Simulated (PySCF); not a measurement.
**Single point on SnAt⁺**

State: ¹Σ⁺ (singlet), closed shell.

An equivalent input (the run itself took its basis sets from the Basis Set Exchange, started from a PBE0 density and held the occupation σ 9α 9β, πx 5α 5β, πy 5α 5β, δx 2α 2β, δy 2α 2β):

```python
from pyscf import gto, dft
mol = gto.M(atom='Sn 0 0 0; At 0 0 2.702', basis={'Sn': 'def2-SVP', 'At': 'def2-SVP'}, ecp={'Sn': 'def2-SVP', 'At': 'def2-SVP'},
            charge=1, spin=0, verbose=4, symmetry='C2v')
mf = dft.UKS(mol, xc='PBE')
mf.grids.atom_grid = (80, 434)
mf.grids.prune = dft.gen_grid.treutler_prune
mf.irrep_nelec = {'A1': (11, 11), 'A2': (2, 2), 'B1': (5, 5), 'B2': (5, 5)}
mf.conv_tol = 1e-9
mf.max_cycle = 60
mf.diis_space = 10
mf.kernel()
```

The log (some set-up lines and the per-cycle HOMO/LUMO lines removed):

```
******** <class 'pyscf.dft.uks_symm.SymAdaptedUKS'> ********
method = SymAdaptedUKS
damping factor = 0
level_shift factor = 0
DIIS = <class 'pyscf.scf.diis.CDIIS'>
diis_start_cycle = 1
diis_space = 10
diis_damp = 0
SCF conv_tol = 1e-09
SCF conv_tol_grad = None
SCF max_cycles = 60
number electrons alpha = 23  beta = 23
Set gradient conv threshold to 3.16228e-05
init E= -476.589869597084
cycle= 1 E= -476.587758729377  delta_E= 0.00211  |g|= 0.0592  |ddm|= 0.215
cycle= 2 E= -476.555359174615  delta_E= 0.0324  |g|= 0.18  |ddm|= 0.44
cycle= 3 E= -476.591570240262  delta_E= -0.0362  |g|= 0.00737  |ddm|= 0.328
cycle= 4 E= -476.591622775046  delta_E= -5.25e-05  |g|= 0.00271  |ddm|= 0.019
cycle= 5 E= -476.591629265705  delta_E= -6.49e-06  |g|= 0.000979  |ddm|= 0.00405
cycle= 6 E= -476.591630252513  delta_E= -9.87e-07  |g|= 7.04e-05  |ddm|= 0.00151
cycle= 7 E= -476.591630257821  delta_E= -5.31e-09  |g|= 1.76e-05  |ddm|= 0.000168
cycle= 8 E= -476.59163025816  delta_E= -3.39e-10  |g|= 5.93e-07  |ddm|= 3.59e-05
Extra cycle  E= -476.591630258157  delta_E= 2.39e-12  |g|= 1.85e-06  |ddm|= 4.3e-06
converged SCF energy = -476.591630258157  <S^2> = -2.1316282e-14  2S+1 = 1
```

Repeating this along the bond gives Re = 2.722 Å and ωe = 200 cm⁻¹.

A point of this curve took 0.41 CPU seconds beside 0.28 for the integrals, on AMD EPYC 7R13 (shared host).

These are scalar-relativistic numbers at best; spin–orbit coupling would shift them, the dissociation energy most.
